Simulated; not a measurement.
Consider the ligand exchange at the Si–C bond: `C#COC[SiH3]` + `[SiH3]SS` → `[SiH3]SS[SiH3]` + `C#COC`.

Isolated molecules relaxed with PBE0-D4/def2-TZVP; ΔE leaves out vibrations. CCSD(T)/CBS adds triple-zeta CCSD(T) − MP2 to the extrapolated MP2 energy (def2 sets, frozen cores). This one scheme is used for every species. DFT in def2-TZVPP. B3LYP here is the variant with VWN-RPA as its local correlation; programs differ in this. Each species was taken in one conformer, which may not be the lowest.

```json
{"level": "PBE-D4", "ΔE (kJ/mol)": "-81.1", "difference from CCSD(T)/CBS": "1.7"}
{"level": "r2SCAN-D4", "ΔE (kJ/mol)": "-81.9", "difference from CCSD(T)/CBS": "0.9"}
{"level": "PBE0-D4", "ΔE (kJ/mol)": "-83.4", "difference from CCSD(T)/CBS": "-0.6"}
{"level": "B3LYP-D4", "ΔE (kJ/mol)": "-81.0", "difference from CCSD(T)/CBS": "1.8"}
{"level": "ωB97X-V", "ΔE (kJ/mol)": "-78.7", "difference from CCSD(T)/CBS": "4.1"}
{"level": "ωB97M-V", "ΔE (kJ/mol)": "-79.3", "difference from CCSD(T)/CBS": "3.5"}
{"level": "B2PLYP", "ΔE (kJ/mol)": "-80.5", "difference from CCSD(T)/CBS": "2.3"}
{"level": "PBE", "ΔE (kJ/mol)": "-78.6", "difference from CCSD(T)/CBS": "4.2"}
{"level": "r2SCAN", "ΔE (kJ/mol)": "-81.5", "difference from CCSD(T)/CBS": "1.3"}
{"level": "PBE0", "ΔE (kJ/mol)": "-81.2", "difference from CCSD(T)/CBS": "1.6"}
{"level": "B3LYP", "ΔE (kJ/mol)": "-76.8", "difference from CCSD(T)/CBS": "6.0"}
{"level": "HF/def2-TZVPP", "ΔE (kJ/mol)": "-81.9", "difference from CCSD(T)/CBS": "0.9"}
{"level": "MP2/def2-TZVPP", "ΔE (kJ/mol)": "-86.3", "difference from CCSD(T)/CBS": "-3.5"}
{"level": "SCS-MP2/def2-TZVPP", "ΔE (kJ/mol)": "-83.1", "difference from CCSD(T)/CBS": "-0.3"}
{"level": "CCSD/def2-TZVPP", "ΔE (kJ/mol)": "-78.8", "difference from CCSD(T)/CBS": "4.0"}
{"level": "CCSD(T)/def2-TZVPP", "ΔE (kJ/mol)": "-79.9", "difference from CCSD(T)/CBS": "2.9"}
{"level": "HF/def2-QZVPP", "ΔE (kJ/mol)": "-81.7", "difference from CCSD(T)/CBS": "1.1"}
{"level": "MP2/def2-QZVPP", "ΔE (kJ/mol)": "-87.9", "difference from CCSD(T)/CBS": "-5.1"}
{"level": "SCS-MP2/def2-QZVPP", "ΔE (kJ/mol)": "-84.8", "difference from CCSD(T)/CBS": "-2.0"}
{"level": "HF/CBS(def2)", "ΔE (kJ/mol)": "-81.7", "difference from CCSD(T)/CBS": "1.1"}
{"level": "MP2/CBS(def2)", "ΔE (kJ/mol)": "-89.3", "difference from CCSD(T)/CBS": "-6.5"}
{"level": "CCSD/CBS(def2)", "ΔE (kJ/mol)": "-81.8", "difference from CCSD(T)/CBS": "1.0"}
{"level": "CCSD(T)/CBS", "ΔE (kJ/mol)": "-82.8", "difference from CCSD(T)/CBS": "0"}
```

Largest T1 diagnostic among the species: 0.013.

The D4 term adds −4.2 kJ/mol with B3LYP and −2.2 kJ/mol with PBE0; it sums over pairs of atoms, weighted by their polarisabilities, and B3LYP, whose exchange is more repulsive, gets the larger term.

CCSD(T)/CBS has its own doubt, a few kJ/mol and more with outer-core shells, so smaller differences from it don't rank the levels.

Wall times of runs on species here (7 to 11 atoms): PBE-D4/def2-TZVPP single point (4 runs), 1.6 to 5.5 s each; B3LYP-D4/def2-TZVPP single point (4 runs), 3.3 to 4.3 s each; wB97X-V/def2-TZVPP single point (4 runs), 4.8 to 13 s each; MP2/def2-QZVPP single point (3 runs), 13 to 21 s each; CCSD(T)/def2-TZVPP single point (4 runs), 28 s to 2.1 min each; PBE0-D4/def2-TZVP vibrational analysis (2 runs), 71 s to 2.4 min each. They ran on 2 to 4 threads of various Arm Neoverse and Intel Xeon processors (where recorded). Some hosts were shared with other jobs. The program was a development build.
